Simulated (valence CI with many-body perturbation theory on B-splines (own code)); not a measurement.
## At52+: E2, M1 decay

Method: relativistic CI+MBPT: five valence electrons over a frozen Dirac-Fock core [Ar] 3d10, a basis of 9 s, 9 p, 8 d, 6 f, 3 g, 1 h functions for each j, with the one-electron correlation potential Σ1 (screened to all orders), the two-electron term Σ2, the three-electron term Σ3, Breit, model QED; selected single and double excitations, second order for the rest (own B-spline code, finite nucleus).

The last digits are not significant, and no measured levels were compared; by estimate large intervals hold to a few tenths of a per cent, small ones and those within an open d or f shell to about a per cent. Among the levels kept, up to 340 cm⁻¹ of a level comes from second order outside the variational space, and about a tenth of that is noise between levels of different J, which matters for small intervals.

Lines 1 to 13 of 13 in falling wavelength, among levels below 4936.0 × 10³ cm⁻¹, chosen from the decays that carry over 1 % of a level's rate. Wavelengths and rates use the calculated energies. Electric multipoles are in the length gauge, E1 and E2 with the static RPA response of the core. S is in atomic units (e²a₀⁴ for E2 and M2, e²a₀⁶ for E3), for M1 in squared Bohr magnetons. Weak lines are less certain than strong ones. Lines between different terms over intervals too small for the method are left out, as are lines whose strength nearly cancels.

Levels are named by their leading jj configuration (3d3/2^4 stands for four electrons in 3d with j = 3/2), which in mixed levels can hold well under half, so a name can repeat and another be missing. Letters in brackets count levels of one name in rising energy.

| λ vac (Å) | Upper | Lower | Type | A (s⁻¹) | S (a.u.) |
| --- | --- | --- | --- | --- | --- |
| 290.6 | (4s^2 4p1/2 4p3/2 4d5/2) J=9/2 | (4s^2 4p1/2 4p3/2 4d3/2) J=7/2 | M1 | 4.58e+05 | 4.17e+00 |
| 67.44 | (4s^2 4p1/2 4p3/2 4d5/2) J=7/2 [a] | (4s^2 4p1/2^2 4d5/2) J=5/2 | M1 | 3.92e+07 | 3.57e+00 |
| 64.80 | (4s^2 4p1/2 4p3/2 4d5/2) J=9/2 | (4s^2 4p1/2^2 4d5/2) J=5/2 | E2 | 2.09e+06 | 2.13e-02 |
| 64.08 | (4s^2 4p1/2 4p3/2^2) J=3/2 | (4s^2 4p1/2^2 4p3/2) J=3/2 | M1 | 6.88e+07 | 2.69e+00 |
| 64.08 | (4s^2 4p1/2 4p3/2^2) J=3/2 | (4s^2 4p1/2^2 4p3/2) J=3/2 | E2 | 1.22e+06 | 4.72e-03 |
| 63.68 | (4s^2 4p3/2^3) J=3/2 | (4s^2 4p1/2 4p3/2^2) J=1/2 | M1 | 1.73e+07 | 6.61e-01 |
| 61.97 | (4s^2 4p1/2 4p3/2^2) J=5/2 | (4s^2 4p1/2^2 4p3/2) J=3/2 | M1 | 1.18e+07 | 6.25e-01 |
| 61.97 | (4s^2 4p1/2 4p3/2^2) J=5/2 | (4s^2 4p1/2^2 4p3/2) J=3/2 | E2 | 4.71e+06 | 2.30e-02 |
| 61.04 | (4s^2 4p3/2^3) J=3/2 | (4s^2 4p1/2 4p3/2^2) J=5/2 | M1 | 1.93e+07 | 6.51e-01 |
| 61.04 | (4s^2 4p3/2^3) J=3/2 | (4s^2 4p1/2 4p3/2^2) J=5/2 | E2 | 8.06e+06 | 2.44e-02 |
| 59.46 | (4s^2 4p1/2 4p3/2^2) J=1/2 | (4s^2 4p1/2^2 4p3/2) J=3/2 | M1 | 3.96e+07 | 6.18e-01 |
| 59.46 | (4s^2 4p1/2 4p3/2^2) J=1/2 | (4s^2 4p1/2^2 4p3/2) J=3/2 | E2 | 4.06e+06 | 5.39e-03 |
| 59.12 | (4s^2 4p3/2^3) J=3/2 | (4s^2 4p1/2 4p3/2^2) J=3/2 | M1 | 7.95e+07 | 2.44e+00 |

Time and hardware: the run behind this took 4 min on one thread of Arm Neoverse V1. The host was shared with other jobs.
